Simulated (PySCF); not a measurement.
The PySCF input:
```python
from pyscf import gto, scf, dft

mol = gto.Mole()
mol.atom = '''
    F    -1.576872   -0.883978    0.675970
    B    -0.856332   -0.050030   -0.042943
    F    -1.593570    0.698751   -0.834960
    B     0.856332    0.050030    0.042943
    F     1.668795   -0.660205   -0.710020
    F     1.501647    0.845432    0.869010
'''
mol.basis = '3-21g'
mol.charge = 0
mol.spin = 0
mol.verbose = 4
mol.build()

mf = dft.RKS(mol)
mf.xc = 'b97-1'
mf.kernel()
mf.analyze()
```

Question: Estimate the total energy that B97-1/3-21G run with PySCF returns for this input.

Answer: -446.751095 Ha

Question: Estimate the nuclear repulsion energy that B97-1/3-21G returns for this input.

Answer: 203.2642 Eh

Question: What HOMO-LUMO gap does B97-1/3-21G give?

Answer: 8.87 eV

Question: Give the HOMO energy at the level B97-1/3-21G.

Answer: -9.57 eV

Question: What is the computed number of basis functions (B97-1/3-21G)?

Answer: 54
